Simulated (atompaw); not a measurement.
Plane-wave convergence, PAW (atompaw) potential for C

```
Element                 : carbon
Generator               : atompaw 4.2.0.5
Type                    : PAW
Functional              : PBE
Relativity              : scalar-relativistic
Frozen core             : [He]
Valence charge          : 4
Reference configuration : 2s1.5 2p2.5
Partial waves           : 2s (bound): rc 2.00 bohr; 2s channel at 0.55 Ry: rc 2.00 bohr; 2p (bound): rc 2.00 bohr; 2p channel at 1.4 Ry: rc 2.00 bohr
Local potential         : ultrasoft scheme with l = 2 at 0.5 Ry, radius 1.70 bohr
Core correction         : smooth core density matched at 1.40 bohr
Augmentation charge     : sinc compensation charge, radius 1.45 bohr; PAW radius 2.00 bohr; waves and projectors: custom polynom2 7 10 vanderbiltortho
```

The pseudo-atom Hamiltonian at the reference potential is diagonalised in spherical Bessel functions j_l(qr) that vanish at 20 bohr, with q² up to the cutoff. All-electron valence levels (Ry): 2s -1.0278, 2p -0.4047.

**Question.** How do the lowest levels (Ry) of each channel move with the cutoff, and are there ghosts?

**Answer.**

```tsv
cutoff (Ry)	s #1	p #1	d #1	f #1	Σ f·Δε (mRy)
8	-1.0237	-0.3222	0.0722	0.1167	212.2
10	-1.0265	-0.3679	0.0721	0.1167	93.9
12	-1.0274	-0.3909	0.0721	0.1167	35.0
15	-1.0277	-0.4024	0.0721	0.1167	5.7
18	-1.0278	-0.4042	0.0721	0.1167	1.2
21	-1.0278	-0.4046	0.0721	0.1167	0.2
25	-1.0278	-0.4047	0.0721	0.1167	0.0
30	-1.0278	-0.4047	0.0721	0.1167	0.0
400	-1.0278	-0.4047	0.0721	0.1167	0.0
```

Result: no extra level below or beside the all-electron valence levels (s, p, d, f tested); 10 mRy is reached at 15 Ry and 1 mRy at 21 Ry.

Run time: the atompaw run behind this took 1.6 s on one thread (processor not recorded).
